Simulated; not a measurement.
Question: All-electron atom: the fermium ion Fm79+ in [Ar] 3d3. All-electron calculation, Dirac Kohn-Sham, relativistic LDA (MacDonald-Vosko exchange, VWN5 correlation), spin-unpolarised, spherical densities, finite nucleus; open shells fill j = l - 1/2 first; Fermi nuclear charge, rms radius 5.89 fm (estimated from 0.836 A^(1/3) + 0.57 fm). Program: a radial shooting solver on a logarithmic mesh with Libxc functionals.

Spin-orbit splittings of the eigenvalues, e(l+1/2) - e(l-1/2), with zeta = 2 splitting/(2l+1) and mean radii in bohr:

shell  occ.  splitting (eV)  zeta (eV)  <r> j=l-1/2  <r> j=l+1/2
2p        6               ?          ?      0.03952      0.05063
3p        6            1527       1018       0.1156       0.1330
3d        3           311.6      124.6       0.1130       0.1180

Estimate the 2p splitting.

Answer: 5810 eV (zeta = 3874 eV).

The run behind this took 0.05 s (wall time) on one thread (processor not recorded).
